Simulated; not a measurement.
GeC₃, relaxed as a singlet with RKS PBE-D4/def2-TZVP, starting from the GFN1-xTB geometry. Force threshold 0.02 eV/Å.

The restricted singlet is unstable towards broken spin symmetry in Hartree–Fock (as tested in another run); at PBE-D4/def2-TZVP this wasn't settled. Another isomer (singlet) lies 0.18 eV lower at PBE0-D4/def2-TZVP; other spin states weren't run for this one.

Start:

```xyz
4

Ge   -0.827   -0.435   -0.955
C     0.391    0.229    0.513
C     0.118    1.284   -0.233
C     0.317   -1.078    0.675
```

Estimate the energy that the relaxation releases and the steps that it takes.

0.14 eV, in 11 steps; 8.5 s on 4 threads of Arm Neoverse V1 on a shared host. The force fell under the threshold at step 9, but the optimiser went on. No frequencies were taken in this run, so the end may be a saddle point.

Does the start keep its bonding and symmetry?

By distances, no bond broke or formed. The bond that changes most is Ge1–C3, from 2.09 to 2.18 Å (atoms count from 1). Point group Cs at the start, C2v at the end, both within 0.05 Å.

Predict the relaxed structure.


```xyz
4

Ge   -0.8491   -0.4469   -0.9780
C     0.3878    0.2084    0.4580
C     0.1276    1.3497   -0.2127
C     0.3337   -1.1112    0.7328
```
Bond lengths: 3 × C–Ge 2.01 to 2.18 Å; 2 × C–C 1.35 Å.
